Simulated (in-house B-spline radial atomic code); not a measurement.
## RPA and G0W0 on wB97X: Rf2+

Configuration [Rn] 5f14 7s2, mean-field start wB97X. Computed with an all-electron radial atomic-structure program (B-spline basis): all electrons, scalar-relativistic (spin-free one-electron X2C), finite nucleus, each spin shell either full or empty, empty states to l = 9 with an (l + 1/2)⁻⁴ tail; G0W0 by contour deformation at full frequency.

Without the two-electron picture change, the correlation of inner shells comes somewhat too large for so heavy an element.

Command:
```bash
python run_gw.py task.json out
```
Settings (radii: box in bohr, nucleus in fm):
```
Z                        104
electrons                102
configuration            [Rn] 5f14 7s2
hamiltonian              x2c
method                   wb97x
lmax                     9
rms_radius               5.95324
spin_polarised           False
box_radius               17.55
intervals                68
ion_configuration        [Rn] 5f14 7s1
```

Run time, properties included: 41 s on 1 thread of Arm Neoverse N1 (shared host).

Energies (hartree):

| term | value |
| --- | --- |
| mean-field total | -38530.23367 |
| Hartree-Fock functional on these orbitals | -38516.03739 |
| direct second order | -11.186 |
| second-order exchange | 2.679 |
| SOSEX correction | 2.5195 |

(1) What is the RPA correlation energy, and what remains with SOSEX?

Quasi-particle levels (eV):

```tsv
level	occupied	mean field	Σx - vxc	Σc	QP weight	G0W0
7s	yes	-23.266	1.06	?	?	?
5f	yes	-41.27	-5.28	1.70	0.909	-44.85
6d	no	-14.342	2.23	-1.94	0.943	-14.057
```

G0W0 = mean field + (Σx - vxc) + Σc, with Σc (partial-wave tail included) taken at the quasi-particle energy. Only the outer levels were computed. Levels of low weight are left out.

(2) Where does G0W0 put 7s?

(3) What does it cost to remove one electron (to [Rn] 5f14 7s1) by differences of total energies, each species on its own start (correlation terms add to the Hartree-Fock functional)?

## Answers

(1) RPA gives -9.7773 hartree (-2.61 eV per electron); RPA + SOSEX gives -7.2577, and the second-order doubles -8.5073 hartree (no singles). RPA lacks exchange-type terms and so overcorrelates at short range.

(2) At -23.922 eV, with Σc = -1.72 eV and a quasi-particle weight of 0.959. The tabulated removal energy is 23.84 ± 0.04 eV (NIST, tabulated theory); the calculation leaves out spin-orbit coupling, Breit and QED terms, and what these don't explain is the method's own error.

(3) wB97X 23.814 eV, Hartree-Fock functional 22.054 eV, + RPA 23.691 eV, + RPA + SOSEX 23.368 eV, + second order 24.346 eV. Tabulated: 23.84 ± 0.04 eV (NIST, tabulated theory); the calculation leaves out spin-orbit coupling, Breit and QED terms, and what these don't explain is the method's own error.
